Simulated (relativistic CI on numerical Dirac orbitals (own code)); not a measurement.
## Slater and spin-orbit integrals, Db⁵²⁺

Computed by Dirac-Coulomb-Breit CI, orbitals from a KLI potential per configuration, model QED, unscaled Slater integrals (own radial code, finite nucleus).

Slater integrals F^k, G^k are unscaled and averaged over j, outside the closed core [Ar] 3d10 4p6 4d10; ζ comes from projecting the Hamiltonian with its Breit term on Σ l·s of the shell.

- 4s2 4f7: F^2(4f,4f) = 419450, F^4(4f,4f) = 275080, F^6(4f,4f) = 201720, ζ(4f) = 67323 cm⁻¹; <r>(4f) = 0.2536, <r^2>(4f) = 0.07303 (bohr units).
- 4s2 4f6 5s: F^2(4f,4f) = 421810, F^4(4f,4f) = 276720, F^6(4f,4f) = 202950, ζ(4f) = 68203, G^3(4f,5s) = 57243 cm⁻¹; <r>(4f) = 0.2523, <r^2>(4f) = 0.07232, <r>(5s) = 0.4448, <r^2>(5s) = 0.2213 (bohr units).
- 4s2 4f5 5s2: F^2(4f,4f) = 424290, F^4(4f,4f) = 278440, F^6(4f,4f) = 204260, ζ(4f) = 69089 cm⁻¹; <r>(4f) = 0.2511, <r^2>(4f) = 0.07157 (bohr units).

Averages of the first 6 configurations, taken without configuration mixing, which lowers the lowest level and can move excited configurations by several eV; other configurations of the list can lie among them:

```csv
Configuration,Parity,States,Average energy above the lowest level (eV)
4s2 4f7,odd,3432,101.5
4s2 4f6 5s,even,6006,611.1
4s2 4f5 5s2,odd,2002,1138.6
4s 4f8,even,6006,1724.8
4f9,odd,2002,3352.7
4f7 5s2,odd,3432,4393.0
```

Timing: the run behind this needed 1.5 s of wall time on one thread (processor not recorded).
